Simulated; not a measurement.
Reactions of C$_{3}$H$_{8}$AlF, SMILES `C[C](C)(F)[AlH2]`.

Program: an electronic-structure code. Geometries: PBE0-D4/def2-TZVP. ΔE: electronic, gas phase. CCSD(T)/CBS adds triple-zeta CCSD(T) − MP2 to the extrapolated MP2 energy (def2 sets, frozen cores). This one scheme is used for every species. DFT in def2-TZVPP. For Br outer-core shells are correlated without core-valence functions, which leaves a few kJ/mol of doubt a bond. Scalar relativity is left out up to krypton. Each species was taken in one conformer, which may not be the lowest.

| reaction | MP2/CBS(def2) (kJ/mol) | B2PLYP (kJ/mol) | PBE0-D4 (kJ/mol) | ωB97X-V (kJ/mol) | CCSD(T)/CBS(def2) (kJ/mol) |
| --- | --- | --- | --- | --- | --- |
| `C[C](C)(F)[AlH2]` + `C#C` → `C#CC(C)(C)F` + `[AlH3]` | -17 | -16 | -17 | -18 | -13 |
| `C[C](C)(F)[AlH2]` + H₂S → `C[C](C)([AlH2])S` + H–F | -61 | -26 | -36 | -24 | -43 |
| `C[C](C)(F)[AlH2]` + `N[SiH2]OC=O` → `O=CO[SiH2][NH][AlH2]` + `CC(C)F` | -158 | -156 | -149 | -152 | -155 |
| `C[C](C)(F)[AlH2]` + `O[SiH](O)Br` → `O[SiH](Br)[O][AlH2]` + `CC(C)F` | -211 | -213 | -198 | -206 | -208 |
| `C[C](C)(F)[AlH2]` + `CC(C)OC(C)(C)C` → `CCC(C)OC(C)(C)C` + `C[CH](F)[AlH2]` | 14 | 14 | 13 | 12 | 13 |
| `C[C](C)(F)[AlH2]` + `F[Si](S)(Cl)Cl` → `CS[Si](F)(Cl)Cl` + `C[CH](F)[AlH2]` | 20 | 18 | 18 | 20 | 21 |

Largest T1 diagnostic: 0.015, for `O=CO[SiH2][NH][AlH2]`.

Wall-clock times of runs on species here (2 to 27 atoms): PBE0-D4/def2-TZVPP single point (17 runs), 0.15 to 5.5 s each on 2 to 4 threads, plus one NVIDIA H100 GPU for 2 of the runs; PBE0-D4/def2-TZVP vibrational analysis (11 runs), 1.2 s to 4.6 min each on 2 to 4 threads. They ran on various AMD EPYC, Arm Neoverse and Intel Xeon processors (where recorded). Some hosts and some GPUs were shared with other jobs. The program was a development build.
